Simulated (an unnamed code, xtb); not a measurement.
**CF3Si2: where a starting geometry ends**

The starting geometry of this gas-phase doublet has its atoms placed at random.

```xyz
6

C    -0.5961    1.0934    1.2134
F     0.5516   -0.7126   -0.8713
F     0.2409   -0.6818    0.5673
F    -0.8133   -1.5241    0.8413
Si    0.3393    1.1831   -0.5551
Si   -1.0224    0.0955   -1.5474
```

Guess where an optimisation with r2SCAN-D4/def2-SVP ends from this start.

It ends as a structure with F2 bridging Si6 and Si5, given below by its coordinates. Distances that change by over a tenth: C1–Si5 (2.00 → 1.79 Å), F3–F4 (1.38 → 3.84 Å), Si5–Si6 (2.01 → 2.79 Å). Contacts that close: C1–F3 (2.07 → 1.33 Å), C1–Si6 (2.97 → 1.85 Å), F4–Si6 (2.89 → 1.63 Å).

The energy falls by 18.65 eV over 26 steps:

```csv
step,E − E(last) (eV)
1,18.645
4,9.179
7,3.591
9,2.092
12,1.497
15,1.371
18,1.173
20,0.296
23,0.002
26,0.000
```

Final geometry (Å):

```yaml
atoms:
  - { symbol: C, position_ang: [-0.1605, 0.4639, 0.7121] }
  - { symbol: F, position_ang: [0.0528, -0.0085, -1.6743] }
  - { symbol: F, position_ang: [-0.4037, 0.6562, 2.0093] }
  - { symbol: F, position_ang: [-0.7320, -2.2087, -0.5217] }
  - { symbol: Si, position_ang: [1.0368, 1.1737, -0.4153] }
  - { symbol: Si, position_ang: [-1.0935, -0.6231, -0.4620] }
```

From the same start GFN2-xTB ends elsewhere, differing in F2–Si5 (3.39 against 1.99 Å here), Si5–Si6 (2.37 against 2.79 Å here).

From so rough a start the end depends on the optimiser's path, so another program may land elsewhere. No frequencies were run, so the end isn't proven a minimum. Open shells are spin-unrestricted. Run with the unnamed code, 2.2 min on 2 threads of Intel(R) Xeon(R) 6975P-C (Granite Rapids), with other jobs on the host.
